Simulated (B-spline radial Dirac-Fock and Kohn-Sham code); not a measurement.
# Diagram lines of Md

System: the Md atom, [Rn] 5f14 7s1 (an excited configuration).

The run's input, task.json:

```json
{"items": [{
  "Z": 101,
  "q": 0,
  "cfg": [[1, 0, 2], [2, 0, 2], [2, 1, 6], [3, 0, 2], [3, 1, 6], [3, 2, 10], [4, 0, 2], [4, 1, 6], [4, 2, 10], [4, 3, 14], [5, 0, 2], [5, 1, 6], [5, 2, 10], [5, 3, 14], [6, 0, 2], [6, 1, 6], [7, 0, 1]],
  "A": 258,
  "rrms": 5.8921,
  "do": ["binding"]
}]}
```

Command: `python xray_run.py task.json out`

These are calculated numbers from a radial atomic solver; the model is Dirac-Fock ΔSCF + Breit + QED. A line energy is the difference of two single-hole energies; the list is a selection of electric-dipole transitions between resolved j subshells. Electron correlation is not included.

| line | energy (keV) | wavelength (Å) |
| --- | --- | --- |
| K-P3 | 145.497 | 0.085214 |
| K-P2 | 145.481 | 0.085223 |
| K-O3 | 145.235 | 0.085368 |
| K-O2 | 145.133 | 0.085428 |
| Kβ2' (K-N3) | 144.094 | 0.086044 |
| Kβ2'' (K-N2) | 143.696 | 0.086282 |
| Kβ1 (K-M3) | 139.960 | 0.088585 |
| Kβ3 (K-M2) | 138.514 | 0.089510 |
| Kα1 (K-L3) | 124.167 | 0.099853 |
| Kα2 (K-L2) | 118.084 | 0.10500 |
| L1-P3 | 28.372 | 0.43700 |
| L1-P2 | 28.356 | 0.43723 |
| Lγ4 (L1-O3) | 28.110 | 0.44107 |
| L1-O2 | 28.008 | 0.44267 |
| L2-Q1 | 27.430 | 0.45200 |
| Lγ6 (L2-O4) | 27.277 | 0.45454 |
| Lγ3 (L1-N3) | 26.969 | 0.45973 |
| L2-O1 | 26.963 | 0.45983 |
| Lγ2 (L1-N2) | 26.571 | 0.46661 |
| Lγ1 (L2-N4) | 26.329 | 0.47091 |
